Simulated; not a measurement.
Species: Pa3+. Configuration: [Rn] 5f1 7s1 (not the ground configuration). Calculated with a radial shooting solver on a logarithmic mesh with Libxc functionals: Dirac Kohn-Sham, PBE, spin-unpolarised, spherical densities, finite nucleus; open shells fill j = l - 1/2 first; Fermi nuclear charge, rms radius 5.6995 fm.

Unscreened Slater integrals over Kohn-Sham orbitals (eV). Large and small components are both included. Empty in this configuration: 5f7/2.

| integral | value |
|---|---|
| F0(7s1/2,7s1/2) | 7.5078 |
| F0(7s1/2,5f5/2) | 9.2850 |
| G3(7s1/2,5f5/2) | 0.75509 |
| F0(7s1/2,6p3/2) | 8.9137 |
| G1(7s1/2,6p3/2) | 1.1471 |
| F0(7s1/2,6p1/2) | 9.0799 |
| G1(7s1/2,6p1/2) | 0.77057 |
| F0(7s1/2,5f7/2) | 9.2607 |
| G3(7s1/2,5f7/2) | 0.78399 |
| F0(5f5/2,5f5/2) | 17.712 |
| F2(5f5/2,5f5/2) | 8.8237 |
| F4(5f5/2,5f5/2) | 5.7378 |
| F0(5f5/2,6p3/2) | 14.729 |
| F2(5f5/2,6p3/2) | 6.7794 |
| G2(5f5/2,6p3/2) | 4.6741 |
| G4(5f5/2,6p3/2) | 3.4483 |
| F0(5f5/2,6p1/2) | 15.906 |
| G2(5f5/2,6p1/2) | 5.9417 |
| F0(5f5/2,5f7/2) | 17.533 |
| F2(5f5/2,5f7/2) | 8.7295 |
| F4(5f5/2,5f7/2) | 5.6742 |
| G2(5f5/2,5f7/2) | 8.7214 |
| G4(5f5/2,5f7/2) | 5.6699 |
| G6(5f5/2,5f7/2) | 4.1495 |
| F0(6p3/2,6p3/2) | 13.288 |
| F2(6p3/2,6p3/2) | 7.3122 |
| F0(6p3/2,6p1/2) | 13.994 |
| G2(6p3/2,6p1/2) | 7.3078 |
| F0(6p3/2,5f7/2) | 14.638 |
| F2(6p3/2,5f7/2) | 6.8101 |
| G2(6p3/2,5f7/2) | 4.7969 |
| G4(6p3/2,5f7/2) | 3.5232 |
| F0(6p1/2,6p1/2) | 14.889 |
| F0(6p1/2,5f7/2) | 15.789 |
| G4(6p1/2,5f7/2) | 4.3409 |
| F0(5f7/2,5f7/2) | 17.358 |
| F2(5f7/2,5f7/2) | 8.6425 |
| F4(5f7/2,5f7/2) | 5.6165 |
| F6(5f7/2,5f7/2) | 4.1097 |

Timing: the calculation behind this took 0.22 s (wall time) on one thread (processor not recorded).
